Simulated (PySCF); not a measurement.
Isomers of C6H7FO, one GFN2-xTB conformer each. Single-point energies are computed at PBE0/pcSseg-1 (PySCF, gas phase, no added dispersion term), electronic only.

Question: Rank them by PBE0/pcSseg-1 energy, lowest first (kcal/mol).
A. `F[C@@H]1C=C[C@]12CCO2`
B. `[CH2:1]=[CH:2][C@@H:3]1[CH2:4][C:5]([F:6])=[CH:7][O:8]1` with C1–C2–C3–C4 -114°
C. `[CH2:1]=[CH:2][C:3]1([C:4](=[O:5])[F:6])[CH2:7][CH2:8]1` with C1–C2–C3–C4 180°, C2–C3–C4–O5 0°
D. `[CH2:1]=[CH:2][C:3]1=[CH:4][CH2:5][O:6][C@@H:7]1[F:8]` with C1–C2–C3–C4 174°, C3–C4–C5–O6 -8°, C4–C5–O6–C7 15°, C5–O6–C7–F8 102°, C2–C3–C7–O6 -171°
E. `[CH2:1]=[CH:2][C@H:3]1[CH2:4][O:5][CH:6]=[C:7]1[F:8]` with C1–C2–C3–C4 129°
F. `[CH2:1]=[C:2]([CH3:3])[CH2:4][C:5]([F:6])=[C:7]=[O:8]` with C1–C2–C4–C5 -103°, C2–C4–C5–F6 -79°

Answer: C (0.0), D (7.0), B (22.7), E (24.2), F (30.8), A (37.7).

As drawn, the lowest has a three-membered ring, a C=O bond and a quaternary carbon, which the highest lacks; the highest has a four-membered ring, which the lowest lacks. Neighbours under 2.5 kcal/mol apart (C=C[C@@H]1CC(F)=CO1 and C=C[C@H]1COC=C1F) can change places with a better method, another conformer or zero-point energy. GFN2-xTB itself gives, in the same order: 3.2, 0.0, 5.4, 6.0, 21.3, 20.6. GFN2-xTB puts C=CC1=CCO[C@@H]1F lowest instead; measured from each level's own lowest isomer, the values differ by up to 18.2 kcal/mol (C=C[C@H]1COC=C1F: 6.0 against 24.2).

Which frontier levels, dipoles and rotational constants go with these structures?

```
               SMILES  HOMO (eV, PBE0/pcSseg-1)  LUMO (eV)  dipole (D)     A, B, C (MHz)
     C=CC1(C(=O)F)CC1                     -7.57      -0.56        3.40  3376, 1783, 1282
    C=CC1=CCO[C@@H]1F                     -7.05      -1.18        2.77  3633, 1816, 1333
  C=C[C@@H]1CC(F)=CO1                     -6.16      -0.06        1.56  5180, 1260, 1097
     C=C[C@H]1COC=C1F                     -6.20      -0.07        1.43  3045, 1844, 1239
      C=C(C)CC(F)=C=O                     -6.61      -1.98        1.69  3079, 1403, 1074
F[C@@H]1C=C[C@]12CCO2                     -7.30      -0.39        1.48  3627, 1903, 1546
```

As an exercise, what shares would exp(−E/RT) give at 1000 K from these electronic energies alone (no entropy, no degeneracies)?

RT = 1.987 kcal/mol: C=CC1(C(=O)F)CC1 97.1 %, C=CC1=CCO[C@@H]1F 2.9 %, C=C[C@@H]1CC(F)=CO1 under 0.1 %, C=C[C@H]1COC=C1F under 0.1 %, C=C(C)CC(F)=C=O under 0.1 %, F[C@@H]1C=C[C@]12CCO2 under 0.1 %.

Time and hardware: 6 timed runs behind this (PBE0/pcSseg-1 NMR shielding; inputs of 15 atoms) took 21 to 88 s of wall time each (median 30 s), on one thread of various Arm Neoverse and Intel Xeon processors (where recorded). Some hosts were shared with other jobs, which can slow a run.
